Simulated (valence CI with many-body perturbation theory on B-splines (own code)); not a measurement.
**Energy levels of Cn LXII**

Level of theory: valence CI with perturbative core correlation (CI+MBPT): five valence electrons over a frozen Dirac-Fock core [Kr] 4d10, radial functions for each j: 7 s, 7 p, 7 d, 7 f, 4 g, 2 h, with the one-electron correlation potential Σ1 (screened to all orders), the two-electron term Σ2, the three-electron term Σ3, Breit, model QED; selected single and double excitations, second order for the rest, scaled by the run's own slope (own B-spline code, finite nucleus).

No measured spectrum was set against this ion. As an estimate, large intervals hold to a few tenths of a per cent, small ones and those within an open d or f shell to about a per cent. Among the levels kept, up to 970 cm⁻¹ of a level comes from second order outside the variational space, and about a tenth of that is noise between levels of different J, which matters for small intervals. Only levels of the ground parity were solved; by the run's estimate the other parity begins above the list, which can be wrong where configurations are misplaced. The start configuration was taken from a lighter ion of the sequence.

Levels 1 to 45 of 192, with energies above the lowest level, (4f5/2^5) J=5/2. "Leading %" is the weight of the configuration and term that name the level; weights of strongly mixed levels are sums over their largest components and can fall short. In the jj column 3d3/2^4 stands for four electrons in 3d with j = 3/2. Lifetimes count E1, E2, E3, M1 and M2 decay at the calculated energies, and are blank where another channel may lead or the interval is too uncertain; long ones can be off by a factor of two.

| No. | Configuration | Term | J | E (cm⁻¹) | Leading % | Lifetime | Leading jj |
| --- | --- | --- | --- | --- | --- | --- | --- |
| 1 | 4f⁵ | ⁴G° | 5/2 | 0 | 34 |  | 4f5/2^5 (98 %) |
| 2 | 4f⁵ | ⁴G° | 7/2 | 305550 | 40 | 986 ns | 4f5/2^4 4f7/2 (98 %) |
| 3 | 4f⁵ | ⁶H° | 5/2 | 319690 | 29 | 1.15 μs | 4f5/2^4 4f7/2 (98 %) |
| 4 | 4f⁵ | ⁴F° | 3/2 | 328530 | 39 | 1.89 μs | 4f5/2^4 4f7/2 (99 %) |
| 5 | 4f⁵ | ⁴D° | 1/2 | 350310 | 37 | 1.89 ms | 4f5/2^4 4f7/2 (97 %) |
| 6 | 4f⁵ | ²L° | 15/2 | 353200 | 30 |  | 4f5/2^4 4f7/2 (99 %) |
| 7 | 4f⁵ | ²H° | 9/2 | 367870 | 26 | 247 μs | 4f5/2^4 4f7/2 (96 %) |
| 8 | 4f⁵ | ²I° | 11/2 | 380830 | 22 | 36.7 ms | 4f5/2^4 4f7/2 (97 %) |
| 9 | 4f⁵ | ²K° | 13/2 | 387580 | 25 | 3.19 ms | 4f5/2^4 4f7/2 (96 %) |
| 10 | 4f⁵ | ²G° | 7/2 | 410880 | 23 | 30.5 μs | 4f5/2^4 4f7/2 (93 %) |
| 11 | 4f⁵ | ²H° | 9/2 | 437220 | 20 | 193 μs | 4f5/2^4 4f7/2 (94 %) |
| 12 | 4f⁵ | ²D° | 5/2 | 454980 | 20 | 12.1 μs | 4f5/2^4 4f7/2 (96 %) |
| 13 | 4f⁵ | ²H° | 11/2 | 470380 | 25 | 286 μs | 4f5/2^4 4f7/2 (94 %) |
| 14 | 4f⁵ | ⁴P° | 3/2 | 477430 | 25 | 63.2 μs | 4f5/2^4 4f7/2 (98 %) |
| 15 | 4f⁵ | ⁴D° | 7/2 | 590950 | 26 | 25.5 μs | 4f5/2^4 4f7/2 (94 %) |
| 16 | 4f⁵ | ⁶H° | 9/2 | 643090 | 43 | 552 ns | 4f5/2^3 4f7/2^2 (96 %) |
| 17 | 4f⁵ | ⁶F° | 5/2 | 657750 | 34 | 525 ns | 4f5/2^3 4f7/2^2 (98 %) |
| 18 | 4f⁵ | ⁴M° | 15/2 | 665500 | 36 | 1.12 μs | 4f5/2^3 4f7/2^2 (99 %) |
| 19 | 4f⁵ | ⁶F° | 7/2 | 666260 | 23 | 662 ns | 4f5/2^3 4f7/2^2 (94 %) |
| 20 | 4f⁵ | ⁴F° | 3/2 | 672120 | 44 | 791 ns | 4f5/2^3 4f7/2^2 (98 %) |
| 21 | 4f⁵ | ⁶H° | 11/2 | 673680 | 38 | 1.07 μs | 4f5/2^3 4f7/2^2 (95 %) |
| 22 | 4f⁵ | ⁶F° | 1/2 | 674310 | 47 | 756 ns | 4f5/2^3 4f7/2^2 (97 %) |
| 23 | 4f⁵ | ⁴L° | 13/2 | 681400 | 30 | 1.22 μs | 4f5/2^3 4f7/2^2 (96 %) |
| 24 | 4f⁵ | ⁴M° | 17/2 | 682670 | 50 | 1.61 μs | 4f5/2^3 4f7/2^2 (100 %) |
| 25 | 4f⁵ | ⁴F° | 5/2 | 695870 | 20 | 832 ns | 4f5/2^3 4f7/2^2 (95 %) |
| 26 | 4f⁵ | ⁴G° | 7/2 | 707910 | 37 | 1.50 μs | 4f5/2^3 4f7/2^2 (97 %) |
| 27 | 4f⁵ | ⁴I° | 9/2 | 710700 | 24 | 1.36 μs | 4f5/2^3 4f7/2^2 (94 %) |
| 28 | 4f⁵ | ²N° | 21/2 | 717390 | 46 |  | 4f5/2^3 4f7/2^2 (99 %) |
| 29 | 4f⁵ | ⁴L° | 15/2 | 717650 | 46 | 2.42 μs | 4f5/2^3 4f7/2^2 (98 %) |
| 30 | 4f⁵ | ²N° | 19/2 | 719070 | 39 | 1.66 ms | 4f5/2^3 4f7/2^2 (98 %) |
| 31 | 4f⁵ | ⁴P° | 3/2 | 720910 | 39 | 1.68 μs | 4f5/2^3 4f7/2^2 (98 %) |
| 32 | 4f⁵ | ⁴H° | 9/2 | 724520 | 36 | 1.99 μs | 4f5/2^3 4f7/2^2 (96 %) |
| 33 | 4f⁵ | ²M° | 17/2 | 726170 | 53 | 1.14 ms | 4f5/2^3 4f7/2^2 (99 %) |
| 34 | 4f⁵ | ²H° | 11/2 | 728510 | 25 |  | 4f5/2^3 4f7/2^2 (97 %) |
| 35 | 4f⁵ | ⁴K° | 13/2 | 728620 | 28 | 2.17 μs | 4f5/2^3 4f7/2^2 (98 %) |
| 36 | 4f⁵ | ²K° | 13/2 | 737330 | 32 | 3.64 μs | 4f5/2^3 4f7/2^2 (98 %) |
| 37 | 4f⁵ | ⁴I° | 9/2 | 747640 | 25 | 1.32 μs | 4f5/2^3 4f7/2^2 (98 %) |
| 38 | 4f⁵ | ⁴G° | 11/2 | 748650 | 26 | 1.37 μs | 4f5/2^3 4f7/2^2 (91 %) |
| 39 | 4f⁵ | ⁴G° | 5/2 | 756140 | 36 | 2.77 μs | 4f5/2^3 4f7/2^2 (96 %) |
| 40 | 4f⁵ | ²K° | 15/2 | 764360 | 41 | 5.96 μs | 4f5/2^3 4f7/2^2 (98 %) |
| 41 | 4f⁵ | ²F° | 7/2 | 768970 | 26 | 2.00 μs | 4f5/2^3 4f7/2^2 (96 %) |
| 42 | 4f⁵ | ⁴G° | 5/2 | 777980 | 43 | 941 ns | 4f5/2^3 4f7/2^2 (97 %) |
| 43 | 4f⁵ | ²H° | 11/2 | 779390 | 32 |  | 4f5/2^3 4f7/2^2 (97 %) |
| 44 | 4f⁵ | ⁴H° | 7/2 | 788730 | 35 | 3.44 μs | 4f5/2^3 4f7/2^2 (97 %) |
| 45 | 4f⁵ | ²D° | 3/2 | 789260 | 31 | 1.80 μs | 4f5/2^3 4f7/2^2 (98 %) |

Where two levels of one J and parity lie close, their mixing, g and order are uncertain.

The ionisation energy to 4f⁴ ³H4 of the next ion comes out as 3945 eV. All 192 levels together are meant to be complete up to 1769600 cm⁻¹.

Cost: the run behind this needed 4.9 min of wall time on one thread of Intel Xeon at 2.3 GHz. The host was shared with other jobs.
